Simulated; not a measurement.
Geometry optimisation, DFT PBE-D3(BJ), scalar-relativistic, plane waves, PAW.

input.yaml

```yaml
crystal:
  lattice:
    - [5.828477, 0.0, 0.0]
    - [0.0, 5.828477, 0.0]
    - [0.0, 0.0, 5.828477]
  atoms:
    - { symbol: O, position: [-0.0029473, 0.9372824, 0.1016712] }
    - { symbol: H, position: [-0.1064368, 0.9715688, -0.0237461] }
    - { symbol: H, position: [0.11398, 0.8417079, 0.0323266] }
    - { symbol: O, position: [0.4637602, 0.7962255, 0.1694343] }
    - { symbol: H, position: [0.4973836, 0.9566598, 0.1967368] }
    - { symbol: H, position: [0.5465761, 0.761002, 0.0297347] }
    - { symbol: O, position: [0.3853196, 0.3298165, 0.3094598] }
    - { symbol: H, position: [0.3735375, 0.288939, 0.1488194] }
    - { symbol: H, position: [0.5353716, 0.2741616, 0.3542043] }
    - { symbol: O, position: [-0.0110597, 0.4698213, 0.5793588] }
    - { symbol: H, position: [0.0972899, 0.5890378, 0.5385796] }
    - { symbol: H, position: [0.0529317, 0.3323619, 0.5113502] }
    - { symbol: S, position: [0.531811, 0.2065694, 0.778727] }
    - { symbol: H, position: [0.5603131, 0.3931251, 0.6475824] }
    - { symbol: H, position: [0.326393, 0.2754067, 0.8554026] }
basis:
  ecutwfc: 420.0
kpoints:
  mp_grid: { grid: [1, 1, 1] }
hamiltonian:
  xc: pbe
  dispersion: d3bj
scf:
  occupations: { method: fermi_dirac, width: 0.05 }
  lower_state_search: "off"
relax:
  f_tol: 0.3
  max_steps: 15
  adjacent_minimum: "off"
output:
  write_density: true
  write_potential: true
  elf: true
  volumetric_format: npy
```

Run as:

```bash
$ dft run input.yaml --threads 1 --pin off --max-ram 3072MiB --backend cpu --events-out ev --progress --plain --runs-dir out
```

**Question.** Where does it end, and by what steps?

**Answer.** The run ended unconverged. Limits of this set-up: coarse k mesh. After 14 steps the energy has fallen by 1.932 eV; H8 moved furthest, 1.55 Å.

```tsv
step	energy less start (eV)	largest force component (eV/Å)	accepted
0	0.0000	0.797	yes
1	-0.4529	0.994	yes
2	-0.6413	2.500	yes
3	-0.9210	1.397	yes
4	-1.1441	0.476	yes
5	-1.2483	0.474	yes
6	-1.3202	0.371	yes
7	-1.3881	0.705	yes
8	-1.4666	0.832	yes
9	-1.5557	0.806	yes
10	-1.6218	0.785	yes
11	-1.6955	0.539	yes
12	-1.7685	0.604	yes
13	-1.8493	0.558	yes
14	-1.9322	0.472	yes
```

```xyz
15
Lattice="5.8285 0.0000 0.0000 0.0000 5.8285 0.0000 0.0000 0.0000 5.8285" Properties=species:S:1:pos:R:3
O 0.158 5.564 0.586
H -0.355 5.782 -0.214
H 0.896 4.964 0.313
O 2.448 4.001 0.854
H 3.043 4.657 1.283
H 3.001 3.496 0.188
O 1.564 1.453 2.188
H 1.018 0.907 1.549
H 1.997 2.134 1.635
O 0.068 3.423 3.371
H 0.023 4.086 2.643
H 0.568 2.668 2.958
S 3.717 1.796 4.968
H 4.522 2.568 4.153
H 2.767 1.600 4.006
```

Run time: 13 s on 1 thread of Arm Neoverse V2, on a shared host, peak memory 0.31 GiB.
